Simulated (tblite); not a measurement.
Record of a relaxation.

Species: C5H9FS3Si.
SMILES with atom numbers: `[CH3:1][C:2](=[S:3])[C@@H:4]1[SiH2:5][S:6][CH2:7][S:8][C@@H:9]1[F:10]` (hydrogens: H11, H12, H13 on C1; H14 on C4; H15, H16 on Si5; H17, H18 on C7; H19 on C9)

Computed with GFN2-xTB (tblite), gas phase: L-BFGS steps from a force-field or distance-geometry start until the largest atomic force falls under 0.01 eV/Å. 10 of its 90 geometries are shown.

Step 0: E = -856.8721 eV, largest atomic force 2.061 eV/Å
```
atom  x, y, z in Å  |  force x, y, z in eV/Å
C1     -2.411    0.674   -0.224   -0.263  -0.480   0.583
C2     -1.789   -0.678   -0.017   -0.343  -1.156   0.165
S3     -2.761   -2.049    0.106    1.264   1.627  -0.070
C4     -0.261   -0.819    0.037   -1.405  -0.794  -0.453
Si5     0.475   -0.187    1.651   -0.345   0.727   1.093
S6      2.596   -0.327    1.431    0.272  -0.110   0.579
C7      2.856    0.383   -0.213    0.224   0.185  -0.066
S8      2.100   -0.617   -1.507    0.051  -0.085  -0.344
C9      0.350   -0.208   -1.215   -0.315   0.092   0.145
F10     0.216    1.148   -1.166    0.118   0.446  -0.049
H11    -1.880    1.447    0.325    0.148  -0.005  -0.080
H12    -3.465    0.693    0.112    0.531  -0.243  -0.234
H13    -2.395    0.922   -1.280    0.046   0.067  -0.163
H14    -0.025   -1.902    0.017   -0.188   0.303  -0.131
H15     0.118    1.247    1.857    0.143  -0.435  -0.136
H16     0.035   -0.988    2.822    0.319   0.230  -0.603
H17     3.934    0.400   -0.393   -0.154  -0.228   0.010
H18     2.506    1.411   -0.257   -0.243  -0.015  -0.016
H19    -0.208   -0.539   -2.093    0.141  -0.125  -0.229
```

Step 10: E = -857.0979 eV, largest atomic force 0.136 eV/Å
```
atom  x, y, z in Å  |  force x, y, z in eV/Å
C1     -2.390    0.651   -0.207   -0.005  -0.007  -0.010
C2     -1.780   -0.691   -0.002   -0.003   0.072  -0.058
S3     -2.716   -2.015    0.152    0.031  -0.012   0.099
C4     -0.298   -0.820    0.012    0.010   0.011   0.056
Si5     0.460   -0.132    1.654   -0.029  -0.029  -0.068
S6      2.595   -0.299    1.497   -0.032  -0.036   0.094
C7      2.835    0.360   -0.184    0.011  -0.003  -0.021
S8      2.076   -0.620   -1.500   -0.031  -0.042  -0.015
C9      0.326   -0.176   -1.224   -0.109   0.000   0.019
F10     0.213    1.190   -1.170    0.074  -0.002  -0.019
H11    -1.846    1.431    0.326   -0.079  -0.066  -0.021
H12    -3.431    0.626    0.110    0.024   0.075  -0.018
H13    -2.366    0.908   -1.271   -0.001  -0.027   0.094
H14    -0.070   -1.889   -0.027    0.131  -0.019  -0.031
H15     0.119    1.278    1.828   -0.015   0.000  -0.050
H16     0.089   -0.998    2.755   -0.007  -0.006  -0.021
H17     3.902    0.340   -0.382    0.064   0.004   0.027
H18     2.458    1.377   -0.241   -0.008   0.035   0.003
H19    -0.185   -0.513   -2.133   -0.025   0.052  -0.062
```

Step 20: E = -857.1187 eV, largest atomic force 0.110 eV/Å
```
atom  x, y, z in Å  |  force x, y, z in eV/Å
C1     -2.395    0.636   -0.201   -0.024  -0.029  -0.018
C2     -1.782   -0.702    0.018    0.056  -0.007  -0.086
S3     -2.689   -2.029    0.286    0.037   0.084   0.061
C4     -0.299   -0.809   -0.021    0.086   0.002   0.051
Si5     0.443   -0.128    1.630    0.032  -0.034  -0.042
S6      2.579   -0.301    1.520   -0.060  -0.029   0.030
C7      2.831    0.338   -0.167    0.012   0.005  -0.062
S8      2.072   -0.638   -1.490   -0.066   0.011  -0.032
C9      0.320   -0.146   -1.247    0.001  -0.026   0.057
F10     0.256    1.222   -1.170   -0.027  -0.045  -0.009
H11    -1.854    1.411    0.342   -0.066  -0.024  -0.020
H12    -3.440    0.628    0.097   -0.006  -0.007   0.038
H13    -2.357    0.899   -1.261    0.040  -0.026   0.006
H14    -0.018   -1.866   -0.069   -0.072  -0.017  -0.029
H15     0.094    1.282    1.761   -0.008   0.030   0.019
H16     0.069   -1.006    2.718   -0.049   0.010   0.015
H17     3.900    0.314   -0.352    0.040  -0.005  -0.010
H18     2.458    1.357   -0.236    0.018   0.031   0.016
H19    -0.197   -0.452   -2.166    0.056   0.074   0.017
```

Step 30: E = -857.1356 eV, largest atomic force 0.078 eV/Å
```
atom  x, y, z in Å  |  force x, y, z in eV/Å
C1     -2.407    0.615   -0.216   -0.016  -0.034   0.023
C2     -1.765   -0.701    0.038    0.021  -0.051  -0.017
S3     -2.635   -2.001    0.493   -0.029   0.023   0.016
C4     -0.289   -0.813   -0.056    0.020   0.022  -0.001
Si5     0.424   -0.136    1.609    0.031   0.001  -0.003
S6      2.557   -0.335    1.511   -0.014  -0.007   0.008
C7      2.846    0.322   -0.170   -0.004  -0.003  -0.006
S8      2.079   -0.616   -1.514   -0.056   0.039  -0.008
C9      0.331   -0.113   -1.256    0.024  -0.024   0.012
F10     0.280    1.253   -1.125   -0.021  -0.040   0.000
H11    -1.907    1.402    0.347    0.014   0.026  -0.043
H12    -3.452    0.579    0.076   -0.059   0.000  -0.051
H13    -2.342    0.877   -1.273   -0.001  -0.004   0.013
H14    -0.022   -1.873   -0.125    0.003   0.061   0.003
H15     0.072    1.279    1.721    0.032  -0.031   0.010
H16    -0.020   -0.985    2.697    0.037   0.012  -0.024
H17     3.918    0.274   -0.343   -0.003  -0.016   0.016
H18     2.500    1.351   -0.226    0.021   0.001   0.019
H19    -0.177   -0.369   -2.194   -0.002   0.023   0.034
```

Step 40: E = -857.1451 eV, largest atomic force 0.109 eV/Å
```
atom  x, y, z in Å  |  force x, y, z in eV/Å
C1     -2.437    0.589   -0.258    0.046  -0.033   0.010
C2     -1.769   -0.700    0.064   -0.002  -0.097  -0.006
S3     -2.624   -1.965    0.641    0.079   0.047  -0.029
C4     -0.293   -0.804   -0.058   -0.021   0.041  -0.012
Si5     0.444   -0.141    1.600   -0.046   0.035   0.093
S6      2.568   -0.390    1.499   -0.032  -0.005  -0.035
C7      2.863    0.309   -0.165    0.018  -0.015   0.037
S8      2.063   -0.552   -1.544   -0.038   0.001   0.057
C9      0.314   -0.073   -1.245    0.038  -0.023  -0.024
F10     0.254    1.288   -1.082   -0.013  -0.039   0.012
H11    -1.970    1.399    0.300   -0.020   0.048  -0.001
H12    -3.494    0.536   -0.007    0.029   0.009  -0.037
H13    -2.331    0.828   -1.317   -0.021  -0.019  -0.008
H14    -0.009   -1.860   -0.142   -0.050   0.080   0.006
H15     0.119    1.280    1.725    0.023  -0.060  -0.015
H16    -0.009   -0.988    2.683    0.024  -0.002   0.008
H17     3.932    0.211   -0.335    0.001   0.042  -0.061
H18     2.565    1.356   -0.181    0.015  -0.044  -0.004
H19    -0.196   -0.314   -2.186   -0.030   0.033   0.009
```

Step 49: E = -857.1509 eV, largest atomic force 0.044 eV/Å
```
atom  x, y, z in Å  |  force x, y, z in eV/Å
C1     -2.451    0.574   -0.290    0.013  -0.001  -0.012
C2     -1.770   -0.695    0.078    0.020   0.007  -0.012
S3     -2.597   -1.951    0.705   -0.030  -0.020   0.008
C4     -0.296   -0.785   -0.048    0.008   0.011   0.008
Si5     0.451   -0.147    1.616    0.014   0.015   0.024
S6      2.571   -0.431    1.487    0.023   0.006  -0.021
C7      2.873    0.296   -0.163   -0.009  -0.003   0.017
S8      2.045   -0.527   -1.547   -0.001  -0.003  -0.013
C9      0.302   -0.046   -1.233    0.013  -0.001  -0.003
F10     0.240    1.314   -1.056    0.029   0.001   0.021
H11    -2.012    1.409    0.256   -0.025   0.009   0.004
H12    -3.514    0.510   -0.069    0.014   0.006   0.004
H13    -2.324    0.787   -1.352   -0.013  -0.013  -0.019
H14    -0.014   -1.839   -0.141    0.005   0.012  -0.005
H15     0.153    1.279    1.733   -0.005  -0.032   0.018
H16     0.014   -1.003    2.699    0.004   0.022  -0.011
H17     3.938    0.191   -0.357   -0.010  -0.014   0.008
H18     2.598    1.347   -0.153   -0.041  -0.007  -0.015
H19    -0.218   -0.273   -2.171   -0.008   0.006   0.000
```

Step 59: E = -857.1538 eV, largest atomic force 0.029 eV/Å
```
atom  x, y, z in Å  |  force x, y, z in eV/Å
C1     -2.459    0.562   -0.316   -0.005   0.007  -0.010
C2     -1.765   -0.688    0.087    0.008   0.019  -0.006
S3     -2.585   -1.934    0.745   -0.017  -0.020   0.012
C4     -0.291   -0.773   -0.040    0.007   0.006   0.013
Si5     0.465   -0.151    1.628   -0.009   0.003   0.004
S6      2.582   -0.457    1.477   -0.010   0.008  -0.015
C7      2.869    0.280   -0.170    0.004   0.008   0.012
S8      2.033   -0.527   -1.559    0.005  -0.022  -0.005
C9      0.303   -0.024   -1.221   -0.006   0.001   0.001
F10     0.266    1.334   -1.021    0.001   0.005   0.019
H11    -2.046    1.419    0.217    0.017  -0.008  -0.007
H12    -3.523    0.487   -0.105   -0.007  -0.004   0.005
H13    -2.325    0.751   -1.382   -0.002   0.004  -0.007
H14    -0.006   -1.824   -0.142    0.000  -0.002   0.004
H15     0.166    1.273    1.761    0.009  -0.008   0.005
H16     0.025   -1.002    2.712    0.004  -0.005  -0.009
H17     3.933    0.181   -0.370    0.003   0.000  -0.004
H18     2.582    1.328   -0.152    0.001   0.012  -0.001
H19    -0.233   -0.226   -2.155   -0.002  -0.004  -0.011
```

Step 69: E = -857.1543 eV, largest atomic force 0.014 eV/Å
```
atom  x, y, z in Å  |  force x, y, z in eV/Å
C1     -2.460    0.561   -0.323   -0.003   0.006   0.000
C2     -1.768   -0.689    0.086   -0.001   0.008  -0.002
S3     -2.590   -1.934    0.742   -0.001   0.002   0.000
C4     -0.293   -0.773   -0.036    0.007   0.000   0.009
Si5     0.465   -0.151    1.631    0.009  -0.006  -0.003
S6      2.582   -0.454    1.474   -0.008   0.008   0.007
C7      2.868    0.282   -0.173    0.001  -0.002  -0.003
S8      2.030   -0.534   -1.557    0.013   0.004   0.001
C9      0.303   -0.024   -1.216   -0.006   0.002   0.002
F10     0.273    1.333   -1.010   -0.003   0.004   0.003
H11    -2.039    1.418    0.205    0.006   0.000  -0.002
H12    -3.522    0.490   -0.106   -0.001   0.003   0.000
H13    -2.330    0.748   -1.390   -0.002  -0.013   0.002
H14    -0.007   -1.824   -0.134   -0.002  -0.006  -0.003
H15     0.171    1.272    1.774   -0.006  -0.003  -0.001
H16     0.031   -1.010    2.711   -0.001  -0.004  -0.002
H17     3.932    0.185   -0.373    0.001   0.001  -0.003
H18     2.579    1.330   -0.159    0.004  -0.003  -0.002
H19    -0.234   -0.220   -2.151   -0.007  -0.002  -0.004
```

Step 79: E = -857.1548 eV, largest atomic force 0.023 eV/Å
```
atom  x, y, z in Å  |  force x, y, z in eV/Å
C1     -2.459    0.561   -0.329   -0.001   0.001  -0.002
C2     -1.770   -0.687    0.090    0.000  -0.001  -0.002
S3     -2.594   -1.928    0.751   -0.001   0.003   0.004
C4     -0.295   -0.774   -0.034    0.005  -0.003   0.002
Si5     0.466   -0.157    1.633    0.006   0.000   0.002
S6      2.587   -0.439    1.476   -0.017  -0.013   0.008
C7      2.871    0.285   -0.176   -0.007   0.001  -0.005
S8      2.028   -0.534   -1.555    0.009   0.009   0.011
C9      0.302   -0.021   -1.210    0.002   0.003   0.000
F10     0.276    1.334   -0.994    0.001   0.005  -0.008
H11    -2.027    1.424    0.179    0.002   0.003  -0.006
H12    -3.520    0.501   -0.102    0.001  -0.002   0.005
H13    -2.338    0.725   -1.401   -0.006   0.005  -0.002
H14    -0.012   -1.826   -0.136    0.004  -0.006  -0.001
H15     0.162    1.264    1.782   -0.007  -0.005   0.004
H16     0.034   -1.028    2.705    0.011   0.002   0.001
H17     3.934    0.185   -0.378   -0.008   0.000  -0.003
H18     2.584    1.334   -0.166    0.005   0.002  -0.007
H19    -0.238   -0.209   -2.145    0.003  -0.003  -0.002
```

Step 89: E = -857.1553 eV, largest atomic force 0.010 eV/Å
```
atom  x, y, z in Å  |  force x, y, z in eV/Å
C1     -2.458    0.561   -0.338   -0.001  -0.004  -0.002
C2     -1.769   -0.684    0.092    0.000   0.000   0.010
S3     -2.594   -1.913    0.773    0.001  -0.005   0.002
C4     -0.295   -0.775   -0.034    0.000   0.001   0.001
Si5     0.463   -0.166    1.637    0.004   0.003   0.002
S6      2.585   -0.432    1.477   -0.004   0.000   0.004
C7      2.871    0.289   -0.177    0.002  -0.004  -0.006
S8      2.027   -0.531   -1.554    0.004   0.005   0.001
C9      0.302   -0.017   -1.207    0.001   0.000  -0.002
F10     0.278    1.338   -0.985   -0.001   0.000  -0.006
H11    -2.012    1.432    0.144   -0.003  -0.002  -0.008
H12    -3.515    0.511   -0.090    0.000   0.004   0.004
H13    -2.357    0.701   -1.415   -0.002   0.007  -0.001
H14    -0.013   -1.826   -0.141   -0.005   0.000   0.001
H15     0.139    1.249    1.797    0.003  -0.004   0.005
H16     0.049   -1.048    2.707   -0.001   0.002  -0.008
H17     3.934    0.180   -0.379    0.005   0.007   0.002
H18     2.592    1.340   -0.171   -0.002  -0.008   0.004
H19    -0.238   -0.200   -2.143   -0.001   0.000  -0.002
```

Question: Summarise the path.

Answer: The energy falls by 0.2832 eV from step 0 to step 89; nine tenths of that is first reached at step 24. It falls at every step. The largest force goes from 2.061 to 0.010 eV/Å. Among the bonds C2=S3 changes most, from 1.685 to 1.630 Å; the atoms move by 0.243 Å rms after alignment.

The cost below is that of the whole relaxation. The run took 1.9 s on one thread, Arm Neoverse N1 (aarch64), shared host with 64 logical CPUs at a one-minute load of 55.
